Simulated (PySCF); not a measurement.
Computed XPS line lists of a few unrelated compounds.

Level of theory: delta-SCF UKS SCAN, pcX-2 on the ionised atom, pcseg-1 elsewhere, spin-free X2C (PySCF). Geometries: PBE0-D3(BJ)/def2-SVP; isolated species, one conformer each.

Line lists (1s up to Mg, 2p3/2 beyond; areas count atoms within a level, one atom standing for each set equivalent by bonding):
1. C 1s: 289.96 (area 1), 290.05 (area 1), 290.45 (area 1), 290.57 (area 1), 290.66 (area 1) eV
2. C 1s: 291.67 (area 1), 291.76 (area 1), 291.80 (area 1), 293.66 (area 1) eV; O 1s: 537.64 (area 1), 537.66 (area 1) eV; F 1s: 693.15 eV; S 2p3/2: 173.70 eV
3. C 1s: 290.20 (area 1), 290.30 (area 1), 291.22 (area 2) eV; N 1s: 404.93 eV

Structures:
A. `CC(CN)CN`
B. `O=S1(=O)CCC[C@@H]1F`
C. `C/C=C/CC`

Task: Which list belongs to which compound?

Result: 
- 1 = C: no other candidate has this set of levels. C 1s: 289.96 alkene CH carbon, 290.05 alkene CH carbon, 290.45 methyl carbon, 290.57 allylic carbon, 290.66 allylic carbon.
- 2 = B: no other candidate has this set of levels. C 1s: 291.67 sp3 carbon bound to sulfur, 291.76 ring CH2 carbon, 291.80 ring CH2 carbon, 293.66 sp3 C–F carbon; O 1s: 537.64 sulfonyl oxygen, 537.66 sulfonyl oxygen; F 1s: 693.15 alkyl fluorine; S 2p3/2: 173.70 sulfonyl sulfur.
- 3 = A: no other candidate has this set of levels. C 1s: 290.20 methyl carbon, 290.30 sp3 CH carbon, 291.22 sp3 carbon bound to nitrogen (×2); N 1s: 404.93 primary amine nitrogen (×2).

Spin–orbit coupling isn't in the SCF: each 2p doublet comes from a relaxed spin-free hole plus a matrix of the shell (mean-field spin–orbit coupling and the ground-state 2p splitting), with 2p3/2 averaged over its two sublevels.

Time and hardware: 3 timed runs behind this (inputs of 15 to 18 atoms) needed 48 s to 2.4 min of wall time each, on one thread (processor not recorded).
